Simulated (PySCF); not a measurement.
# Finite-field polarisability of B⁺ (boron, charge +1)

[He] 2s2, closed-shell 1S. Calculation: PySCF 2.14, in aug-cc-pCVQZ-DK (9s8p6d4f2g, 109 functions); the spin-free X2C one-electron Hamiltonian (Gaussian nucleus). Frozen: 1s2. Energy changes in a uniform field (μhartree):

```json
{"axis": "x", "F (au)": "0.0042", "HF": "-100.198", "MP2": "-94.630", "CCSD": "-85.168", "CCSD(T)": "-85.168"}
{"axis": "x", "F (au)": "0.0084", "HF": "-400.845", "MP2": "-378.586", "CCSD": "-340.763", "CCSD(T)": "-340.763"}
```

Problem. Derive α along x at CCSD(T) from the two fields.

Solution. With ΔE = −αF²/2 − γF⁴/24, α = −(16 ΔE(F) − ΔE(2F))/(6F²) = 9.655 bohr³.

Problem. And the mean polarisability at each level?

Solution. HF 11.36, MP2 10.73, CCSD 9.655, CCSD(T) 9.655 bohr³.
